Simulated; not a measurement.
Li III, 1 electrons, occupied as 1s1.

Calculated with a radial shooting solver on a logarithmic mesh with Libxc functionals: scalar-relativistic Kohn-Sham, r2SCAN, spin-unpolarised, spherical densities, finite nucleus; meta-GGA in the generalised Kohn-Sham scheme; Fermi nuclear charge, rms radius 2.444 fm; without spin polarisation the odd electron is poorly described.

Energy parts (eV):
total: -117.708
kinetic: 117.279
electron-nucleus: -239.669
Hartree: 24.848
exchange-correlation: -20.165

Orbitals (lengths in bohr, moments of r in powers of bohr; r(max) is where P^2 peaks):
| orbital | occ. | eigenvalue (eV) | r(max) |
|---|---|---|---|
| 1s | 1 | -99.6223 | 0.3382 |

The highest occupied level is 1s at -99.622 eV. The density falls to 0.001 e/bohr^3 at r = 1.55 bohr.

Run time: the run behind this took 0.05 s of wall time on one thread (processor not recorded).
